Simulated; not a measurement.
Program: an electronic-structure code. Geometries: PBE0-D4/def2-TZVP. ΔE: electronic, gas phase. CCSD(T)/CBS adds triple-zeta CCSD(T) − MP2 to the extrapolated MP2 energy (def2 sets, frozen cores). This one scheme is used for every species. DFT in def2-TZVPP. One conformer a species, not always the lowest.

`C[CH2][Al]([CH3])[OH]` + HCl → `C[CH2][Al]([OH])[Cl]` + CH₄  (ligand exchange at the Al–C bond)

CCSD(T)/CBS gives -180.2 kJ/mol.

(1) Another level gave -185.1 kJ/mol. Which?
A. ωB97M-V/def2-TZVPP
B. HF/def2-TZVPP
C. RPA@PBE/def2-TZVPP
D. r2SCANh/def2-TZVPP

(2) What do rigid-rotor, harmonic-oscillator terms from PBE0-D4/def2-TZVP frequencies (298.15 K, 1 bar) make of the CCSD(T)/CBS value? (Best estimate.)

Largest T1 diagnostic among the species: 0.011.

Results:

(1) D. r2SCANh -185.1, ωB97M-V -179.5, RPA@PBE/def2-TZVPP -172.2, HF/def2-TZVPP -197.4 kJ/mol.

(2) The program gave: ΔZPE = +11.6 kJ/mol, ΔH = -170.1 kJ/mol, ΔS = -16 J/(mol·K), ΔG = -165.3 kJ/mol. Modes under 50 cm⁻¹ make the entropy rough.

From PBE to PBE0 (25 % exact exchange), in def2-TZVPP and without D4, ΔE moves by −4.7 kJ/mol. Leaving LDA and LC-ωPBE aside and taking each functional with its dispersion term where it has one, the values, not all of them listed here, spread over 14.8 kJ/mol, from BHLYP-D4 to revPBE-D4. LDA lies +4.8 kJ/mol from PBE without D4.

CCSD(T)/CBS has its own doubt, a few kJ/mol and more with outer-core shells, so smaller differences from it don't rank the levels.

Wall times of runs on species here (2 to 14 atoms): revPBE-D4/def2-TZVPP single point (4 runs), 0.2 to 1.9 s each; PBE0-D4/def2-TZVPP single point (4 runs), 0.2 to 3 s each; wB97M-V/def2-TZVPP single point (4 runs), 0.8 to 11 s each; PBE0-D4/def2-TZVP vibrational analysis (4 runs), 1.5 s to 2.5 min each. They ran on 2 to 4 threads of Arm Neoverse V2 (where recorded). Some hosts were shared, so the times are rough. The program was a development build.
